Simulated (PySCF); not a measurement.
Order these species by their calculated properties.

Species are written as SMILES; each is one conformer at its optimised geometry, gas phase, non-relativistic unless stated. Electronic properties by PySCF.

Dipoles, sizes and rotational constants follow the conformer. The torsions of the flexible species, by atom-mapped SMILES:
- `[CH2:1]=[N:2]/[N:3]=[CH:4]\[CH2:5][CH3:6]`: C1–N2–N3–C4 -103°, N3–C4–C5–C6 128°
- `[CH3:1][CH2:2][P@H:3](=[O:4])[c:5]1[cH:6][cH:7][cH:8][cH:9][c:10]1[F:11]`: C1–C2–P3–O4 -56°, C2–P3–C5–C6 119°
- `[CH:1]#[C:2][C:3](=[CH2:4])[C:5]([Cl:6])([Cl:7])[Cl:8]`: C2–C3–C5–Cl6 59°
- `[N:1]#[C:2]/[CH:3]=[CH:4]\[NH2:5]`: H–N5–C4–C3 -164°, H–N5–C4–C3 -10°

The conformers of `C#C[C@]1(CCl)C=CCC1`, `C=C[C@@H]1CCCC[C@H]1C`, `CO[SiH](OC)OCC(F)(F)F` and `O=C[C@H]1COC[SiH2]1` aren't listed.

Question: Rank by HOMO–LUMO gap, highest first (PBE0/pcSseg-1 at GFN2-xTB geometries).
A. `C#C[C@]1(CCl)C=CCC1`
B. `CC[P@H](=O)c1ccccc1F`
C. `C=C[C@@H]1CCCC[C@H]1C`
D. `CO[SiH](OC)OCC(F)(F)F`
E. `C=N/N=C\CC`

Answer: D (9.82 eV), C (7.82 eV), A (7.27 eV), E (6.62 eV), B (6.51 eV).

Question: Rank by smallest rotational constant, highest first (GFN2-xTB).
A. `C#CC(=C)C(Cl)(Cl)Cl`
B. `C=N/N=C\CC`
C. `c1(ccccc1F)[P@H](CC)=O`
D. `N#C/C=C\N`
E. `[SiH3]c1cnccp1`

Answer: D (2.889 GHz), B (1.710 GHz), E (1.027 GHz), A (0.957 GHz), C (0.524 GHz).

Question: Rank by HOMO energy, lowest first (PBE0/pcSseg-1 at GFN2-xTB geometries).
A. `C=C[C@@H]1CCCC[C@H]1C`
B. `O(CC(F)(F)F)[SiH](OC)OC`
C. `CC[P@H](=O)C1=CC=CC=C1F`
D. `C#C[C@]1(CCl)C=CCC1`
E. `C=N/N=C\CC`

Answer: B (-8.49 eV), C (-7.60 eV), D (-7.44 eV), A (-7.27 eV), E (-6.85 eV).

Q: Give the two extremes of that set in hartree.

A: `CO[SiH](OC)OCC(F)(F)F`: -0.312 Eh; `C=N/N=C\CC`: -0.252 Eh.

Question: Rank by static isotropic polarisability, highest first (B3LYP/def2-SVPD at GFN2-xTB geometries).
A. `C#CC(=C)C(Cl)(Cl)Cl`
B. `N#C/C=C\N`
C. `p1c([SiH3])cncc1`
D. `O=C[C@H]1COC[SiH2]1`

Answer: C (102.8 au), A (100.9 au), D (79.9 au), B (51.8 au).

Q: Give the two extremes of that set as polarisability volumes in Å³.

A: `N#C/C=C\N`: 7.67 Å³; `[SiH3]c1cnccp1`: 15.23 Å³.

Question: Rank by lowest singlet excitation, highest first (TDDFT B3LYP/def2-SVPD at GFN2-xTB geometries).
A. `n1ccpc(c1)[SiH3]`
B. `C#CC(=C)C(Cl)(Cl)Cl`
C. `O=C[C@H]1COC[SiH2]1`
D. `N#C/C=C\N`

Answer: D (5.42 eV), B (5.09 eV), C (4.26 eV), A (3.65 eV).

Q: Give the two extremes of that set as wavelengths.

A: `[SiH3]c1cnccp1`: 339 nm; `N#C/C=C\N`: 229 nm.

Wall time of the runs: TDDFT B3LYP/def2-SVPD (4 runs, 9 to 15 atoms), 9.3 to 60 s each; PBE0/pcSseg-1 NMR shielding (5 runs, 14 to 25 atoms), 18 s to 2 min each. They ran on one thread of various Arm Neoverse and Intel Xeon processors (where recorded). Each time covers all that its run computed. Some hosts were shared, so the times are rough.
